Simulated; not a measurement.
`C=[CH][Ge]([F])([F])[F]` and `[F][Ge]([F])([F])[GeH3]` differ in one atom or group.

PBE0-D4/def2-TZVP geometries, multiplicity 1. Each molecule was computed in one conformer, which needn't be the lowest.

Scalar relativity is left out up to krypton.

```
                                                                                  property  `C=[CH][Ge]([F])([F])[F]`
                                            size of the dipole moment (PBE/def2-TZVPP) / D                       3.74
                                                       HOMO–LUMO gap (PBE/def2-TZVPP) / eV                       5.59
                                                         LUMO energy (PBE/def2-TZVPP) / eV                      -2.51
                                          size of the dipole moment (B3LYP/def2-TZVPP) / D                       3.91
                                            zero-point energy (PBE0-D4/def2-TZVP) / kJ/mol                      131.0
ideal-gas entropy at 298 K and 1 bar (rigid rotor, harmonic PBE0-D4/def2-TZVP) / J/(mol·K)                        364
```

Question: Give the same properties after the change, and the shifts. (An estimate is asked.)

Answer: the program gave:
| property | `[F][Ge]([F])([F])[GeH3]` | shift |
| --- | --- | --- |
| size of the dipole moment (PBE/def2-TZVPP) / D | 3.92 | 0.18 |
| HOMO–LUMO gap (PBE/def2-TZVPP) / eV | 6.41 | 0.82 |
| LUMO energy (PBE/def2-TZVPP) / eV | -1.82 | 0.69 |
| size of the dipole moment (B3LYP/def2-TZVPP) / D | 4.16 | 0.25 |
| zero-point energy (PBE0-D4/def2-TZVP) / kJ/mol | 80.9 | -50.1 |
| ideal-gas entropy at 298 K and 1 bar (rigid rotor, harmonic PBE0-D4/def2-TZVP) / J/(mol·K) | 375 | 11 |

With PBE0 the HOMO falls by 0.28 eV and the LUMO rises by 0.68 eV, so the gap widens by about 0.96 eV. PBE moves the HOMO by -0.14 eV and ωB97M-V by -0.09 eV. The zero-point energy changes by -50.1 kJ/mol with -3 modes. Dipoles are sizes alone; their direction can turn. Modes under 60 cm⁻¹, often nearly free rotors, make the harmonic entropy too high.

B3LYP here is the variant with VWN-RPA as its local correlation; programs differ in this.

Positive LUMOs are unbound, so they and the gaps depend on the basis.

Wall times of runs on species here (8 to 9 atoms): PBE0-D4/def2-TZVPP single point (2 runs), 2.2 to 3.2 s each; B97M-V/def2-TZVPP single point (2 runs), 4.9 to 8 s each; wB97M-V/def2-TZVPP single point (2 runs), 7.5 to 12 s each; PBE0-D4/def2-TZVP relaxation (2 runs), 21 to 22 s each; PBE0-D4/def2-TZVP vibrational analysis (2 runs), 2.1 to 2.2 min each. They ran on 4 threads of Arm Neoverse V2 or Intel Xeon Platinum 8488C. The hosts were shared, and the program was a development build.
